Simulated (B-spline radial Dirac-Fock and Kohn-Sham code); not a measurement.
How the levels of plutonium move as electrons are removed

Level of theory: Dirac-Fock ΔSCF + Breit + QED; a B-spline atomic structure program. Each ion is free and in its tabulated ground configuration. The model has no electron correlation.

Reference: Pu, [Rn] 5f6 7s2, with 3p3/2 4576.4 eV, 3d3/2 3976.6 eV, 3d5/2 3781.9 eV, 4f5/2 440.9 eV, 4f7/2 428.7 eV. Shifts from it, in eV (a dash: the subshell is empty, belongs to an open shell averaged over j, or its hole state is left out as unreliable):

```csv
ion,configuration,3p3/2,3d3/2,3d5/2,4f5/2,4f7/2
Pu⁺,[Rn] 5f6 7s1,+6.7,+6.7,+6.7,+6.7,+6.7
Pu²⁺,[Rn] 5f6,+14.3,+14.3,+14.3,+14.3,+14.3
Pu³⁺,[Rn] 5f5,?,?,?,?,?
Pu⁴⁺,[Rn] 5f4,+48.9,+48.8,+48.8,+48.5,+48.5
Pu⁵⁺,[Rn] 5f3,+68.7,+68.5,+68.6,+68.0,+68.0
Pu⁶⁺,[Xe] 4f14 5d10 5f3 6s2 6p5,+85.1,+85.0,+85.0,+84.3,+84.3
Pu⁷⁺,[Xe] 4f14 5d10 5f3 6s2 6p4,+102.1,+102.0,+102.1,+101.2,+101.2
Pu⁸⁺,[Xe] 4f14 5d10 5f3 6s2 6p3,+119.8,+119.8,+119.8,+118.7,+118.7
Pu⁹⁺,[Xe] 4f14 5d10 5f3 6s2 6p2,+138.0,+138.1,+138.1,+136.8,+136.8
```

Question: Give the missing shifts for Pu³⁺.

Answer: 3p3/2 +30.7, 3d3/2 +30.6, 3d5/2 +30.7, 4f5/2 +30.5, 4f7/2 +30.5 (eV).

Values without a named source are computed, but for edge energies of neutral atoms, which are taken from tables.
